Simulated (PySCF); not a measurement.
Work out the structure from these simulated measurements.

Formula: C4H7NPS; charge +1.

| Quantity | Value |
| --- | --- |
| UV, strongest line | among the 8 lowest singlet transitions: S3 at 6.02 eV (206 nm, f = 0.146) [TDDFT PBE0/def2-SVPD] |
| Rotational structure | rotational constants A, B, C: 5.234, 1.038, 0.902 GHz [GFN2-xTB] |
| NMR, other nuclei | isotropic shieldings of nuclei other than C and H, by class: 252 (1 N), 359 (1 P), 190 (1 S) ppm [GIAO PBE0/pcSseg-1] |
| 1H NMR | chemical shifts (computed TMS as zero) by class: 8.41 (1 H), 8.28 (1 H), 7.96 (1 H), 7.71 (2 H), 2.57 (2 H) ppm [GIAO PBE0/pcSseg-1] |
| 13C NMR | chemical shifts (computed TMS as zero) by class: 154.4 (1 C), 145.4 (1 C), 132.7 (1 C), 106.7 (1 C) ppm [GIAO PBE0/pcSseg-1] |
| UV, first state | lowest singlet excitation: 5.12 eV (242 nm, f = 0.020) [TDDFT PBE0/def2-SVPD] |

Gas-phase values; electronic properties from PySCF, density fitting. Levels stand in brackets. Isolated species at its GFN2-xTB geometry (one conformer only). Each NMR value is the plain mean over a class of atoms that symmetry, rotation or inversion makes alike.

Problem. Give a SMILES that accounts for the data.

Solution. Numbering: `[NH2:1][PH2+:2][c:3]1[cH:4][cH:5][s:6][cH:7]1`. 4 carbons fall into 4 classes; from least to most shielded: aromatic CH next to a ring sulfur [C7] (154.4 ppm), aromatic CH next to a ring sulfur [C5] (145.4 ppm), aromatic CH carbon [C4] (132.7 ppm), substituted aromatic carbon [C3] (106.7 ppm). Hydrogen classes from least to most shielded: 1 H on an aromatic CH next to a ring sulfur, C7 (8.41 ppm), 1 H on an aromatic CH next to a ring sulfur, C5 (8.28 ppm), 1 H on an aromatic CH carbon, C4 (7.96 ppm), 2 H on a phosphorus bonded to C, N and 2 H, P2 (7.71 ppm), 2 H on a nitrogen bonded to P and 2 H, N1 (2.57 ppm). The other shieldings belong to: 252 ppm, nitrogen bonded to P and 2 H [N1]; 359 ppm, phosphorus bonded to C, N and 2 H [P2]; 190 ppm, thiophene-type sulfur [S6]. S1 is mainly HOMO→LUMO (weight 0.93); the largest Löwdin shares of the orbital it empties are 0.28 on an aromatic CH next to a ring sulfur, 0.24 on the aromatic CH carbon, 0.24 on an aromatic CH next to a ring sulfur and 0.10 on the substituted aromatic carbon, of the orbital it fills 0.25 on an aromatic CH next to a ring sulfur, 0.18 on the phosphorus bonded to C, N and 2 H, 0.17 on the thiophene-type sulfur and 0.14 on the substituted aromatic carbon. The optimised geometry has point group C1 and is an asymmetric top. Structure: `N[PH2+]C1=CSC=C1`. The assignments are read from this structure; whether some other isomer fits the data as well wasn't checked.

Conformer computed: `[NH2:1][PH2+:2][c:3]1[cH:4][cH:5][s:6][cH:7]1`: N1–P2–C3–C4 38°, H–N1–P2–C3 47°, H–N1–P2–C3 -170°.

Wall time of the runs with 14 atoms in the input: PBE0/pcSseg-1 NMR shielding, 17 s on one thread of Arm Neoverse V2; TDDFT PBE0/def2-SVPD, 33 s on one thread of Arm Neoverse V1. This isn't a like-for-like benchmark. The hosts were shared, so the times are rough.
